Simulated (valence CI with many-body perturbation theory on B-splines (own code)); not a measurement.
**E1 transitions of Es17+**

Calculated by relativistic CI+MBPT: four valence electrons over a frozen Dirac-Fock core [Xe] 4f14 5d10, a basis of 7 s, 7 p, 7 d, 7 f, 4 g, 2 h functions for each j, with the one-electron correlation potential Σ1 (screened to all orders), the two-electron term Σ2, the three-electron term Σ3, Breit, model QED; selected single and double excitations, second order for the rest, scaled by the run's own slope (own B-spline code, finite nucleus).

No measured spectrum was set against this ion. As an estimate, terms of the open shell hold to a few per cent of their energy, and close levels can change places; configurations with another count of f electrons can be misplaced by thousands of cm⁻¹.

Lines 1 to 50 of 474 in falling wavelength, among levels below 60.977 eV, chosen from the strongest by gf and those to the six lowest levels. Wavelengths and rates use the calculated energies, so an error of 2000 cm⁻¹ moves a line at 536.6 Å by 1.1 % and its rate by three times that or more. Electric multipoles are in the length gauge, E1 and E2 with the static RPA response of the core. Weak lines are less certain than strong ones. Lines between different terms over intervals too small for the method are left out, as are lines whose strength nearly cancels. Where a level lies close to another of its J and parity, the split of strength between their lines is uncertain. The highest levels of a list are the least certain.

Levels are named by their leading jj configuration (3d3/2^4 stands for four electrons in 3d with j = 3/2), which in mixed levels can hold well under half, so a name can repeat and another be missing. Letters in brackets count levels of one name in rising energy.

```csv
λ vac (Å),Upper,Lower,A (s⁻¹),S (a.u.)
536.6,(5f5/2 5f7/2 6s 6p3/2) J=6 [a],(5f7/2 6s^2 6p3/2) J=5,5.68e+07,5.63e-02
500.1,(5f5/2^3 6s) J=2 [b],(5f5/2 6s^2 6p1/2) J=3,7.72e+07,2.38e-02
499.1,(5f5/2^3 6s) J=4,(5f5/2^2 6s^2) J=4,3.36e+07,1.86e-02
496.2,(5f5/2^2 5f7/2 6s) J=7 [b],(5f7/2^2 6s^2) J=6,7.39e+07,6.68e-02
491.3,(5f5/2^2 5f7/2 6s) J=5 [a],(5f5/2 5f7/2 6s^2) J=4,4.95e+07,3.19e-02
488.2,(5f5/2 6s 6p1/2 6p3/2) J=2,(5f5/2 6s^2 6p3/2) J=1,1.67e+08,4.79e-02
487.7,(5f5/2^2 5f7/2 6s) J=4 [a],(5f5/2 5f7/2 6s^2) J=3,6.56e+07,3.38e-02
482.6,(5f5/2^3 5f7/2) J=8,(5f5/2^2 5f7/2 6s) J=8,7.20e+07,6.79e-02
481.0,(5f5/2^3 6s) J=3,(5f5/2 6s^2 6p1/2) J=3,7.26e+07,2.79e-02
480.0,(5f5/2^3 6s) J=5,(5f5/2^2 6s^2) J=4,2.50e+07,1.50e-02
479.4,(5f5/2^3 6p1/2) J=5,(5f5/2^2 5f7/2 6s) J=5 [b],1.36e+08,8.11e-02
477.8,(5f5/2 6s 6p1/2 6p3/2) J=3,(5f5/2 6s^2 6p3/2) J=2,1.50e+08,5.67e-02
477.7,(5f5/2^2 6s 6p1/2) J=5,(5f5/2 5f7/2 6s^2) J=5,8.93e+07,5.28e-02
477.5,(5f5/2^3 6s) J=1,(5f5/2^2 6s^2) J=2,2.53e+08,4.08e-02
476.1,(5f5/2 5f7/2^2 6s) J=6 [b],(5f7/2^2 6s^2) J=6,8.84e+07,6.12e-02
475.6,(5f5/2^2 5f7/2 6p1/2) J=6 [b],(5f5/2 5f7/2 6s 6p1/2) J=6 [c],7.43e+07,5.13e-02
474.4,(5f5/2^2 5f7/2 6p1/2) J=6 [a],(5f5/2 5f7/2^2 6s) J=6 [a],1.42e+08,9.76e-02
470.8,(5f5/2^2 5f7/2 6s) J=6 [c],(5f5/2 5f7/2 6s^2) J=6,1.59e+08,1.06e-01
470.0,(5f5/2^2 6s 6p1/2) J=4 [b],(5f5/2 5f7/2 6s^2) J=3,3.30e+07,1.52e-02
470.0,(5f5/2^3 5f7/2) J=8,(5f5/2^2 5f7/2 6s) J=7 [b],5.89e+07,5.13e-02
469.2,(5f5/2^2 5f7/2 6s) J=5 [b],(5f5/2 5f7/2 6s^2) J=4,6.76e+07,3.79e-02
465.7,(5f5/2^3 6s) J=2 [b],(5f5/2^2 6s^2) J=2,3.30e+08,8.23e-02
465.5,(5f5/2^2 6s 6p1/2) J=4 [a],(5f5/2^2 6s^2) J=4,3.91e+08,1.75e-01
463.8,(5f5/2^3 6p1/2) J=3,(5f5/2^2 5f7/2 6s) J=3 [e],2.82e+08,9.72e-02
463.6,(5f5/2 5f7/2 6s 6p1/2) J=2 [c],(5f5/2 5f7/2 6s^2) J=1,2.70e+08,6.64e-02
461.2,(5f5/2^2 5f7/2 6s) J=4 [b],(5f5/2 5f7/2 6s^2) J=4,4.13e+07,1.80e-02
460.1,(5f5/2 5f7/2^2 6s) J=4 [b],(5f7/2 6s^2 6p1/2) J=3,1.49e+08,6.44e-02
459.9,(5f5/2^2 5f7/2 6s) J=4 [c],(5f5/2 5f7/2 6s^2) J=3,3.64e+07,1.57e-02
459.4,(5f5/2^2 5f7/2 6p1/2) J=6 [b],(5f5/2 5f7/2^2 6s) J=5 [c],8.28e+07,5.15e-02
458.3,(5f5/2^3 6p1/2) J=5,(5f5/2^2 5f7/2 6s) J=5 [a],2.70e+08,1.41e-01
458.2,(5f5/2 5f7/2 6s 6p1/2) J=5 [a],(5f5/2 5f7/2 6s^2) J=4,9.45e+07,4.93e-02
457.7,(5f5/2^2 5f7/2 6p1/2) J=5 [b],(5f5/2 5f7/2^2 6s) J=6 [a],1.62e+08,8.42e-02
456.5,(5f5/2^2 5f7/2 6s) J=3 [c],(5f5/2 5f7/2 6s^2) J=3,2.09e+08,6.86e-02
456.4,(5f5/2^2 5f7/2 6p1/2) J=3 [a],(5f5/2 5f7/2 6s 6p1/2) J=4 [c],1.39e+08,4.57e-02
456.3,(5f5/2^2 6s 6p1/2) J=4 [b],(5f5/2 5f7/2 6s^2) J=5,2.11e+08,8.91e-02
456.2,(5f5/2 6s 6p1/2 6p3/2) J=1,(5f5/2 6s^2 6p3/2) J=2,4.05e+08,5.69e-02
454.9,(5f5/2^2 5f7/2^2) J=5 [b],(5f5/2 5f7/2^2 6s) J=4 [c],8.75e+07,4.47e-02
454.8,(5f5/2^2 5f7/2^2) J=5 [b],(5f5/2 5f7/2^2 6s) J=5 [c],8.33e+07,4.26e-02
454.3,(5f5/2 5f7/2 6s 6p1/2) J=4 [a],(5f5/2 5f7/2 6s^2) J=3,1.42e+08,5.90e-02
453.8,(5f5/2^2 5f7/2 6p1/2) J=6 [b],(5f7/2^2 6s 6p1/2) J=7 [a],7.01e+07,4.20e-02
453.8,(5f5/2 6s 6p1/2 6p3/2) J=2,(5f5/2 6s^2 6p3/2) J=3,2.40e+08,5.54e-02
453.4,(5f5/2^3 5f7/2) J=3 [b],(5f5/2^2 5f7/2 6s) J=3 [c],1.55e+08,5.00e-02
453.0,(5f5/2^2 5f7/2^2) J=8,(5f5/2^2 5f7/2 6s) J=8,7.75e+07,6.05e-02
452.6,(5f5/2^2 5f7/2 6s) J=5 [c],(5f5/2 5f7/2 6s^2) J=6,1.36e+08,6.87e-02
452.5,(5f5/2^2 5f7/2 6s) J=4 [b],(5f5/2 5f7/2 6s^2) J=5,3.77e+07,1.55e-02
451.6,(5f5/2^2 5f7/2 6p1/2) J=2,(5f5/2^2 5f7/2 6s) J=3 [e],4.30e+08,9.78e-02
451.0,(5f5/2 5f7/2 6s 6p1/2) J=3 [a],(5f5/2 5f7/2 6s^2) J=3,1.17e+08,3.71e-02
450.9,(5f5/2^3 6p1/2) J=4,(5f5/2^2 5f7/2 6s) J=5 [b],1.68e+08,6.84e-02
450.0,(5f5/2^2 5f7/2 6s) J=6 [b],(5f5/2 5f7/2 6s^2) J=5,8.58e+07,5.02e-02
449.6,(5f5/2 5f7/2 6s 6p1/2) J=5 [a],(5f5/2 5f7/2 6s^2) J=5,1.41e+08,6.96e-02
```

Timing: the calculation behind this took 5.1 min of wall time on one thread of Intel Xeon at 2.3 GHz. The host was shared with other jobs.
